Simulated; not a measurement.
Question: Species: the uranium ion U6+. Configuration: [Rn]. Method: non-relativistic Kohn-Sham, TPSS, spin-polarised, spherical densities, point nucleus; meta-GGA in the generalised Kohn-Sham scheme; relativity is left out, which matters for an element this heavy; computed with a radial shooting solver on a logarithmic mesh with Libxc functionals. Some entries of the table are withheld. Estimate them.

orbital,occ.,eigenvalue (Ry),r(max) (bohr),<r^2> (bohr^2)
1s,2,-7392.711,0.01091,0.0003607
2s,2,-1286.454,0.05903,(1)
2p,6,-1244.419,0.04570,0.004070
3s,2,-328.4576,0.1595,0.03338
3p,6,-307.9739,(2),0.03047
3d,10,-269.8477,0.1166,0.02307
4s,2,-87.16547,(3),0.1500
4p,6,-77.70741,0.3447,0.1507
4d,10,-60.13189,0.3323,0.1498
4f,14,-35.86023,0.2824,0.1416
5s,2,-23.40226,0.7158,0.6302
5p,6,-19.72679,0.7371,0.6853
5d,10,-13.29027,0.7893,0.8426
6s,2,-7.36733,1.476,2.692
6p,6,-6.18285,1.579,3.143

Answer: 
(1) 2s <r^2> (bohr^2): 0.005541
(2) 3p r(max) (bohr): 0.1495
(3) 4s r(max) (bohr): 0.3479

Timing: the run behind this needed 0.23 s (wall time) on one thread (processor not recorded).
